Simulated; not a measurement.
Species: Fm48+. Configuration: [Kr] 4d10 4f6. All-electron calculation, Dirac Kohn-Sham, PBE, spin-unpolarised, spherical densities, point nucleus; open shells are shared between the two j in proportion to 2j + 1. Program: a radial shooting solver on a logarithmic mesh with Libxc functionals.

Normalised radial functions P(r) = r R(r) (large component), r in bohr:

r            4s1/2    4p3/2   4f7/2
0.000647    0.3143   0.0041  0.0000
0.0009424   0.3904   0.0082  0.0000
0.001384    0.4777   0.0163  0.0000
0.002031    0.5666   0.0322  0.0000
0.002958    0.6385   0.0618  0.0000
0.004343    0.6650   0.1176  0.0000
0.006326    0.5972   0.2135  0.0001
0.009287    0.3724   0.3725  0.0005
0.01363    -0.0471   0.5999  0.0020
0.01986    -0.5805   0.8442  0.0075
0.02916    -0.9676   0.9560  0.0275
0.0428     -0.7126   0.6396  0.0923
0.06234     0.3589  -0.2534  0.2680
0.09153     1.3820  -1.2308  0.6730
0.1333      0.6685  -0.9505  1.3272
0.1957     -1.5251   0.9426  1.9583
0.2873     -2.2301   2.1737  1.9124
0.4185     -0.9963   1.3181  1.0787
0.6144     -0.1318   0.2535  0.2693
0.902      -0.0035   0.0110  0.0200
1.314      0.0000   0.0001  0.0003

4s1/2: eigenvalue -3854.3 eV, 3 radial nodes at r = 0.0132, 0.0561, 0.151 bohr, <r> = 0.269 bohr, 90 % of the charge inside 0.383 bohr. 4p3/2: eigenvalue -3244.2 eV, 2 radial nodes at r = 0.0570, 0.165 bohr, <r> = 0.297 bohr, 90 % of the charge inside 0.426 bohr. 4f7/2: eigenvalue -2497.1 eV, 0 radial nodes, <r> = 0.273 bohr, 90 % of the charge inside 0.408 bohr.

The run behind this needed 0.15 s of wall time on one thread (processor not recorded).
